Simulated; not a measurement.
Results of a calculation; reference values are marked as such.
Ge4+, configuration [Ar] 3d8 4f2 (not the ground configuration).

Level of theory: non-relativistic Kohn-Sham, BLYP, spin-polarised, spherical densities, point nucleus; open shells are filled with parallel spins first (a radial shooting solver on a logarithmic mesh with Libxc functionals).

Energy parts (eV):
total: -56263.348
kinetic: 56233.099
electron-nucleus: -132318.225
Hartree: 21894.810
exchange-correlation: -2073.032

Orbitals (lengths in bohr, moments of r in powers of bohr; <r^-3> diverges for s and p1/2):
| orbital | occ. | eigenvalue (eV) | <r^-3> |
|---|---|---|---|
| 1s up | 1 | -10897.06 | - |
| 1s down | 1 | -10897.05 | - |
| 2s up | 1 | -1429.942 | - |
| 2s down | 1 | -1428.073 | - |
| 2p up | 3 | -1283.241 | 938.9 |
| 2p down | 3 | -1281.863 | 940.4 |
| 3s up | 1 | -248.8676 | - |
| 3s down | 1 | -245.8394 | - |
| 3p up | 3 | -199.9606 | 134.2 |
| 3p down | 3 | -196.9469 | 133.0 |
| 3d up | 5 | -114.5718 | 16.60 |
| 3d down | 3 | -111.5051 | 16.40 |
| 4f up | 2 | -21.4286 | 0.09603 |

The highest occupied level is 4f up at -21.429 eV. The density falls to 0.001 e/bohr^3 at r = 4.46 bohr. Summed over all electrons, <r^2> = 28.73 bohr^2, which gives a Langevin (diamagnetic) susceptibility term of -22.8 x 10^-6 cm^3/mol. Virial ratio -V/T = 2.00054. Spin moment in Bohr magnetons: 4. The electron density at the nucleus is 2.249e+04 e/bohr^3. The spin density at the nucleus is -0.633 e/bohr^3 (1s -0.046, 2s -1.644, 3s 1.057), a Fermi contact field of -33.2 T.

Run time: the run behind this took 0.18 s (wall time) on one thread of Arm Neoverse N1. The host was shared with other jobs.
